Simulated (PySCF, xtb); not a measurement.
**A geometry optimisation of C3H5Al with r2SCAN-D4/def2-SVP**

The starting geometry of this gas-phase singlet was built from a drawn formula by distance geometry and a force field; its bonds are those of `C1=[CH][AlH][CH2]1`.

```yaml
atoms:
  - { symbol: C, position_ang: [-0.8414, -0.6954, 1.0206] }
  - { symbol: C, position_ang: [-1.7699, -0.3185, 0.0291] }
  - { symbol: C, position_ang: [0.2837, 0.1879, 0.5057] }
  - { symbol: Al, position_ang: [-0.5652, 0.8943, -0.9390] }
  - { symbol: H, position_ang: [-0.9244, -1.3247, 1.8351] }
  - { symbol: H, position_ang: [-2.7852, -0.6457, -0.1364] }
  - { symbol: H, position_ang: [-0.4888, 1.9016, -2.2151] }
  - { symbol: H, position_ang: [0.5293, 0.9340, 1.2641] }
  - { symbol: H, position_ang: [1.1167, -0.4089, 0.1963] }
```

Problem. Predict what becomes of its bonds when it is optimised with r2SCAN-D4/def2-SVP.

Solution. It keeps its bonds, and is `C1=[CH][AlH][CH2]1`.

The energy falls by 1.58 eV over 8 steps:

```
step  E − E(last) (eV)
   1             1.584
   2             0.441
   3             0.030
   4             0.004
   5             0.000
   6             0.000
   7             0.000
   8             0.000
```

Final geometry (Å):

```xyz
9

C    -0.8925   -0.5331    0.7981
C    -1.8875   -0.2976   -0.1032
C     0.4108    0.2185    0.5417
Al   -0.6603    0.8970   -0.9774
H    -0.9934   -1.2149    1.6642
H    -2.8677   -0.7775   -0.0283
H    -0.5649    1.8878   -2.2211
H     0.6953    0.8806    1.3793
H     1.2673   -0.4588    0.3722
```

From the same start GFN2-xTB reaches the same bonding as this run.

The end wasn't checked by frequencies. Run with PySCF 2.14.0, 2.9 min on 2 threads of Intel(R) Xeon(R) Processor @ 2.50GHz (Skylake/Cascade Lake) (shared host).
